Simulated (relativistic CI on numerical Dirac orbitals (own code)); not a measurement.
# Charge states of curium

Computed by Dirac-Coulomb-Breit CI, orbitals from a KLI potential per configuration, a model potential for QED, valence Slater integrals scaled by 0.9 (own radial code, finite nucleus).

Each species is treated in one configuration, given outside its closed core. Radial values are for the open shell of highest l, unscaled and averaged over j; ζ includes the Breit term. Labels give the leading LS character, summed over repeated terms.

```csv
Ion,Configuration,Its lowest level,LS weight (%),ζ (cm⁻¹),F² (cm⁻¹),F⁴ (cm⁻¹),g_J,g√(J(J+1))
Cm⁵³⁺,4d⁷,⁴F9/2,54,225700,338300,230400,1.208,6.01
Cm⁵⁴⁺,4d⁶,J = 4 (mixed),42,228600,340000,231600,1.216,5.44
Cm⁵⁵⁺,4d⁵,J = 5/2 (mixed),28,231500,341700,232800,1.232,3.65
Cm⁵⁶⁺,4d⁴,³P0,62,234400,343300,234000,,0.00
Cm⁵⁷⁺,4d³,J = 3/2 (mixed),42,237400,345000,235200,0.754,1.46
Cm⁵⁸⁺,4d²,³F2,71,240300,346700,236300,0.774,1.90
Cm⁵⁹⁺,4d,²D3/2,100,243300,,,0.790,1.53
Cm⁶⁰⁺,3d¹⁰4s²4p⁶,¹S0,100,,,,,0.00
Cm⁶¹⁺,3d¹⁰4s²4p⁵,²P°3/2,100,2.071e+06,,,1.324,2.56
Cm⁶²⁺,3d¹⁰4s²4p⁴,³P2,68,2.091e+06,354200,,1.329,3.25
Cm⁶³⁺,3d¹⁰4s²4p³,J = 3/2 (mixed),49,2.111e+06,355500,,1.334,2.58
Cm⁶⁴⁺,3d¹⁰4s²4p²,³P0,68,2.131e+06,356700,,,0.00
Cm⁶⁵⁺,3d¹⁰4s²4p,²P°1/2,100,2.151e+06,,,0.651,0.56
Cm⁶⁶⁺,3d¹⁰4s²,¹S0,100,,,,,0.00
Cm⁶⁷⁺,3d¹⁰4s,²S1/2,100,,,,1.987,1.72
Cm⁶⁸⁺,3d¹⁰,¹S0,100,,,,,0.00
Cm⁶⁹⁺,3d⁹,²D5/2,100,746100,,,1.180,3.49
Cm⁷⁰⁺,3d⁸,³F4,83,756600,814400,525700,1.187,5.31
Cm⁷¹⁺,3d⁷,⁴F9/2,52,767300,819700,529300,1.191,5.93
Cm⁷²⁺,3d⁶,J = 4 (mixed),43,778000,825000,532900,1.196,5.35
Cm⁷³⁺,3d⁵,J = 5/2 (mixed),29,788900,830200,536400,1.206,3.57
Cm⁷⁴⁺,3d⁴,³P0,62,799900,835500,540000,,0.00
Cm⁷⁵⁺,3d³,J = 3/2 (mixed),44,811100,840700,543500,0.752,1.46
Cm⁷⁶⁺,3d²,³F2,70,822400,845900,547100,0.765,1.87
```

Run times: 24 timed runs behind this needed 0.03 to 0.06 s of wall time each (median 0.04 s), on one thread (processor not recorded).
